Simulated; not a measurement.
The mean radii <r> (bohr) of the occupied orbitals of an atom or ion are listed with their occupations. Method: scalar-relativistic Kohn-Sham, PBE, spin-polarised, spherical densities, finite nucleus; Fermi nuclear charge, rms radius of each element as measured or else 0.836 A^(1/3) + 0.57 fm; computed with a radial shooting solver on a logarithmic mesh with Libxc functionals.

orbital  occ.      <r>
1s up       1  0.01260
1s down     1  0.01260
2s up       1  0.05285
2s down     1  0.05285
2p up       3  0.05000
2p down     3  0.05000
3s up       1   0.1365
3s down     1   0.1365
3p up       3   0.1419
3p down     3   0.1419
3d up       5   0.1295
3d down     5   0.1295
4s up       1   0.2936
4s down     1   0.2936
4p up       3   0.3184
4p down     3   0.3184
4d up       5   0.3292
4d down     5   0.3292
4f up       7   0.3202
4f down     7   0.3202
5s up       1   0.5955
5s down     1   0.5951
5p up       3   0.6668
5p down     3   0.6658
5d up       5   0.7530
5d down     5   0.7507
6s up       1    1.144
6s down     1    1.143
5f up       1   0.9041
6p up       2    1.290

Name the element and its charge. Open shells, if any, are filled with parallel spins first.

Answer. Z = 97, berkelium, charge +14: Bk14+ in [Hg] 5f1 6p2. The 1s radius gives Z: for a bare nucleus <r> = (2 gamma + 1)/(2Z) with gamma = sqrt(1 - (Z/c)^2), 0.01244 bohr for Z = 97, and screening makes it slightly larger (0.01260 here). The occupations add up to 83, and the charge is Z minus that.

Run time: the run behind this took 0.32 s on one thread (processor not recorded).
